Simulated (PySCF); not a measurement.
# Spin states and ions at one geometry of [Pb(OCH3)2]2+

PySCF 2.14.0, RKS B3LYP, Pb def2-SVP with ECP60, O def2-SVP, C def2-SVP, H def2-SVP; non-relativistic Hamiltonian with scalar-relativistic core potentials where named; density fitting; no spin-orbit coupling; singlets restricted, open shells unrestricted. The geometry is relaxed for charge +2, singlet, vacuum (a saddle point, kept by symmetry):

```xyz
11

Pb    0.0000    0.0000    0.0000
O     0.0000    0.0000    1.8911
C     0.0000    0.0000    3.5156
H    -1.0742    0.0000    3.7347
H     0.5371   -0.9303    3.7347
H     0.5371    0.9302    3.7347
O     0.0000    0.0000   -1.8911
C     0.0000    0.0000   -3.5156
H    -1.0742    0.0000   -3.7347
H     0.5371    0.9302   -3.7347
H     0.5371   -0.9303   -3.7347
```

Energies count from the relaxed state; an electron taken off or put on is at rest in vacuum. Charges and spins are Mulliken's.

Question: Order these states by energy, lowest first.
A. charge +2, triplet, vacuum
B. charge +2, singlet, vacuum
C. charge +3, doublet, vacuum
D. charge +1, doublet, vacuum

Answer: D (-13.90 eV), B (0.00 eV), A (0.56 eV), C (20.66 eV).

Question: How do charge and spin on the first atom follow?

Answer: 
```json
{"state": "charge +2, singlet, vacuum", "spin squared": "0.00", "charge on Pb1 (e)": "1.65", "spin on Pb1 (e)": "0.00", "dipole about the centre of mass (D)": "0.00"}
{"state": "charge +2, triplet, vacuum", "spin squared": "2.04", "charge on Pb1 (e)": "1.48", "spin on Pb1 (e)": "0.29", "dipole about the centre of mass (D)": "0.14"}
{"state": "charge +3, doublet, vacuum", "spin squared": "0.77", "charge on Pb1 (e)": "1.92", "spin on Pb1 (e)": "-0.12", "dipole about the centre of mass (D)": "0.21"}
{"state": "charge +1, doublet, vacuum", "spin squared": "0.75", "charge on Pb1 (e)": "1.20", "spin on Pb1 (e)": "0.39", "dipole about the centre of mass (D)": "0.00"}
```

With an electron taken off (doublet) the charges change, summed by element, by Pb +0.27 e, O +0.29 e, C +0.04 e, H +0.40 e. The vertical ionisation energy is 20.66 eV, against −ε(HOMO) = 18.55 eV of the relaxed state. The level lies 2.1 eV too high, as is usual for semilocal functionals and global hybrids, which keep a self-interaction error.

With an electron put on (doublet) the charges change, summed by element, by Pb -0.45 e, O -0.12 e, C -0.08 e, H -0.35 e. The vertical electron affinity is 13.90 eV, against −ε(LUMO) = 16.14 eV of the relaxed state.

Open shells may have lower solutions than those found.

Cost: 5 timed runs behind this (inputs of 11 atoms) needed 4.9 to 32 s of wall time each (median 6.2 s), on 2 threads of Arm Neoverse V2. The hosts were shared with other jobs, which can slow a run.
